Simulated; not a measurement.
`C[CH2][Zn][SH]` + `[SiH3][CH2][GeH2][Cl]` → `C[CH2][Zn][Cl]` + `[SiH3][CH2][GeH2][SH]`  (redistribution)

Isolated molecules relaxed with PBE0-D4/def2-TZVP; ΔE leaves out vibrations. CCSD(T)/CBS adds triple-zeta CCSD(T) − MP2 to the extrapolated MP2 energy (def2 sets, frozen cores). DFT in def2-TZVPP. For Ge outer-core shells are correlated without core-valence functions, which leaves a few kJ/mol of doubt a bond. Scalar relativity is left out up to krypton. One conformer a species, not always the lowest.

`C[CH2][Zn][SH]`:

Cartesian coordinates in Å:
```
C 1.038 -1.045 -0.100
C -0.346 -0.636 -0.602
Zn -1.018 1.045 0.117
S -1.788 2.924 0.910
H 1.059 -1.172 0.985
H 1.359 -1.996 -0.539
H 1.801 -0.304 -0.352
H -0.344 -0.548 -1.694
H -1.081 -1.411 -0.363
H -0.680 3.143 1.640
```

`[SiH3][CH2][GeH2][Cl]`:

```xyz
11

Si    0.493   -1.431    0.561
C     0.713    0.394    0.184
Ge   -0.867    1.272   -0.533
Cl   -1.568    0.112   -2.219
H     0.405   -2.218   -0.693
H     1.649   -1.923    1.359
H    -0.749   -1.635    1.354
H     0.979    0.924    1.105
H     1.535    0.532   -0.523
H    -2.018    1.295    0.483
H    -0.572    2.678   -1.078
```

`C[CH2][Zn][Cl]`:

```xyz
9

C     0.109    0.419    1.102
C    -0.556   -0.346   -0.039
Zn    0.403   -0.312   -1.725
Cl    1.450   -0.274   -3.559
H    -0.486    0.357    2.019
H     0.231    1.479    0.869
H     1.101    0.025    1.336
H    -0.693   -1.398    0.230
H    -1.558    0.049   -0.234
```

`[SiH3][CH2][GeH2][SH]`:

Z-matrix (Å, degrees):
```
Si
C 1 1.874
H 1 1.484 2 110.7
H 1 1.489 2 109.9 3 119.7
H 1 1.487 2 110.3 3 -120.8
Ge 2 1.954 1 113.9 3 75.9
H 2 1.095 1 109.8 3 -163.9
H 2 1.094 1 109.8 3 -46.3
S 6 2.230 2 110.9 1 -42.2
H 6 1.536 2 110.7 1 72.5
H 6 1.540 2 111.1 1 -164.4
H 9 1.343 6 94.6 2 -62.0
```

```tsv
level	ΔE (kcal/mol)
PBE-D4	-3.7
r2SCAN-D4	-3.9
PBE	-3.4
HF/def2-TZVPP	-4.4
CCSD/def2-TZVPP	-4.2
MP2/def2-QZVPP	-4.0
HF/CBS(def2)	-4.5
MP2/CBS(def2)	-4.1
```

Problem. What does CCSD(T)/CBS give? (Best estimate.)

Solution. Computed: -4.3 kcal/mol. The listed levels differ from it by 0.6, 0.4, 0.9, -0.1, 0.1, 0.3, -0.2, 0.2 kcal/mol.

Largest T1 diagnostic among the species: 0.013.

Wall-clock times of runs on species here (9 to 12 atoms): PBE-D4/def2-TZVPP single point (4 runs), 1.9 to 6 s each on 2 to 4 threads; PBE0-D4/def2-TZVPP single point (4 runs), 2.5 to 7.5 s each on 2 to 4 threads; r2SCAN-D4/def2-TZVPP single point (4 runs), 3.8 to 9.5 s each on 2 to 4 threads; PBE0-D4/def2-TZVP relaxation (4 runs), 12 to 69 s each on 2 to 4 threads; CCSD(T)/def2-TZVPP single point (2 runs), 3.2 to 3.8 min each on 4 threads; PBE0-D4/def2-TZVP vibrational analysis (2 runs), 1.7 to 7.7 min each on 2 to 4 threads. They ran on various AMD EPYC and Arm Neoverse processors (where recorded). Some hosts were shared, so the times are rough. The program was a development build.
